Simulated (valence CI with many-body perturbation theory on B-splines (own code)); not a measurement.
Values are calculated unless marked as measured or tabulated.
**Hyperfine factors and g values of Sg⁴³⁺**

Method: valence CI with perturbative core correlation (CI+MBPT): three valence electrons over a frozen Dirac-Fock core [Kr] 4d10 4f14, a basis of 11 s, 11 p, 9 d, 7 f, 5 g, 2 h, 1 i functions for each j, with the one-electron correlation potential Σ1 (screened to all orders), the two-electron term Σ2, the three-electron term Σ3, Breit, model QED; selected single and double excitations, second order for the rest (own B-spline code, finite nucleus).

No measured spectrum was set against this ion. As an estimate, large intervals hold to a few tenths of a per cent, small ones and those within an open d or f shell to about a per cent. The list stops below the first excitations out of the core. The start configuration was taken from a lighter ion of the sequence.

A/g_I is the dipole constant over the nuclear g factor μ/I (μ in nuclear magnetons, uniformly magnetised nucleus), B/Q the quadrupole constant per barn. Both hold the static response of the core; the bare values leave it out. Large factors of s and p1/2 electrons are usually good to 5 to 10 %; those of open d and f shells near neutrality can be off by tens of per cent, and small factors of p3/2, d and f electrons come from cancelling terms and can be off by a factor of two or in sign, in half-filled shells by more. B is blank for J = 1/2, where it vanishes, and for nearly pure S terms. Energies count from the lowest level.

Levels are named by their leading jj configuration (3d3/2^4 stands for four electrons in 3d with j = 3/2), which in mixed levels can hold well under half, so a name can repeat and another be missing. Letters in brackets count levels of one name in rising energy.

| Level | E (cm⁻¹) | g | A/g_I (MHz) | A/g_I bare | B/Q (MHz/b) | B/Q bare |
| --- | --- | --- | --- | --- | --- | --- |
| (5s^2 5p1/2) J=1/2 | 0 | 0.659 | 1530000 | 1480000 |  |  |
| (5s 5p1/2^2) J=1/2 | 797840 | 2.077 | 3950000 | 3810000 |  |  |
| (5s^2 5p3/2) J=3/2 | 1517500 | 1.330 | 63000 | 58300 | 155000 | 148000 |
| (5s 5p1/2 5p3/2) J=3/2 [a] | 2224700 | 1.632 | 765000 | 734000 | 128000 | 122000 |
| (5s 5p1/2 5p3/2) J=5/2 | 2281700 | 1.340 | 1130000 | 1090000 | 127000 | 122000 |
| (5s 5p1/2 5p3/2) J=3/2 [b] | 2351300 | 1.018 | 87200 | 81800 | 82900 | 79400 |
| (5s 5p1/2 5p3/2) J=1/2 | 2356600 | 1.290 | -1690000 | -1640000 |  |  |

The run behind this took 86 s of wall time on one thread of Arm Neoverse V1. The host was shared with other jobs.
